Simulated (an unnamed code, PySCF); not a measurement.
Gas-phase reaction 2 R1 → P1, each structure at its B3LYP-D3(BJ)/def2-TZVP stationary point, reached from a drawn start (curvature not checked).
P1, H4O2 (SMILES O.O) (charge 0, multiplicity 1):
```xyz
6

O     -0.081    -0.061    -1.240
H      0.145     0.808    -1.592
H      0.611    -0.656    -1.551
H     -0.040     0.007     0.689
O      0.100     0.078     1.647
H     -0.736    -0.177     2.047
```
R1: H2O (SMILES O), charge 0, multiplicity 1.

P less R. No zero-point or thermal terms. One arrangement of each flexible species, with no search for the lowest. No counterpoise correction.

Cores are frozen in the correlated methods. CBS(a, b) extrapolates the correlation energy as X⁻³ and adds the Hartree–Fock energy of set b.

Programs: unnamed code (Gaussian orbitals); PySCF for the D3/D4 terms. No computed number here is a measurement.

```tsv
level	reaction energy (kcal/mol)
PBE/def2-TZVPPD	-5.07
PBE-D4/def2-TZVPPD	-5.45
BLYP-D3(BJ)/def2-TZVPPD	-4.91
BLYP-D4/def2-TZVPPD	-4.92
B3LYP-D3(BJ)/def2-TZVPPD	-5.18
PBE0-D3(BJ)/def2-TZVPPD	-5.32
wB97X-V/def2-TZVPPD	-5.01
MP2/CBS(aug-cc-pVTZ, aug-cc-pVQZ)	…
CCSD(T)/aug-cc-pVDZ	…
```

### Question
Some entries are withheld; supply them.

### Answer

- MP2/CBS(aug-cc-pVTZ, aug-cc-pVQZ), reaction energy (kcal/mol): -5.03
- CCSD(T)/aug-cc-pVDZ, reaction energy (kcal/mol): -5.29

The unnamed code is a first-principles code.
